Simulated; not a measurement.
Results at the PBE0-D4/def2-TZVP geometry: size of the dipole moment (PBE/def2-TZVPP) 2.45 D; HOMO–LUMO gap (PBE/def2-TZVPP) 3.12 eV; size of the dipole moment (B3LYP/def2-TZVPP) 2.61 D.

Question: Which molecule gave them?
A. `O[B-]1(Cl)OC(C(F)(F)F)=CC(C(F)(F)F)=[O+]1`
B. `F[B-]1(Cl)OC(C(F)(F)F)=CC(C(F)(F)F)=[O+]1`
C. `CC1=CC(C(F)(F)F)=[O+][Ti-]([F])([F])([Cl])[O]1`
D. `C[B-]1(F)OC(C(F)(F)F)=CC(C(F)(F)F)=[O+]1`

Answer: D. The others give `CC1=CC(C(F)(F)F)=[O+][Ti-]([F])([F])([Cl])[O]1`: 5.75, 3.28, 6.10; `O[B-]1(Cl)OC(C(F)(F)F)=CC(C(F)(F)F)=[O+]1`: 2.09, 2.82, 2.31; `F[B-]1(Cl)OC(C(F)(F)F)=CC(C(F)(F)F)=[O+]1`: 3.99, 2.74, 4.26.

B3LYP here is the variant with VWN-RPA as its local correlation; programs differ in this.

Wall times of runs on species here: PBE0-D4/def2-TZVP relaxation (4 runs), 18 to 41 s each. They ran on one NVIDIA H100 GPU, with 10 to 11 threads of AMD EPYC 7R13. Shared hosts; development build.
